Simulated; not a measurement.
Task: Coulomb parameter of the 4f shell of the erbium ion Er3+ in the model configuration [Xe] 4f10 6p1, as a second difference U = [E(n + 0.25) + E(n - 0.25) - 2 E(n)] / (0.25)^2 with all orbitals relaxed. "Bare": the charge of the atom changes with n. "Screened": the 6p shell takes up the change at fixed total charge, which measures U(4f,4f) + U(6p,6p) - 2 U(4f,6p). All-electron calculation, scalar-relativistic Kohn-Sham, PBE, spin-unpolarised, spherical densities, finite nucleus; Fermi nuclear charge, rms radius 5.2516 fm. Program: a radial shooting solver on a logarithmic mesh with Libxc functionals. Estimate both.

Result: U(bare) = 20.923 eV, U(screened by 6p) = 10.143 eV, against the Slater integral F0(4f,4f) = 34.583 eV with frozen orbitals.

Time and hardware: 5 timed runs behind this took 0.18 to 0.22 s of wall time each (median 0.19 s), on one thread (processor not recorded).
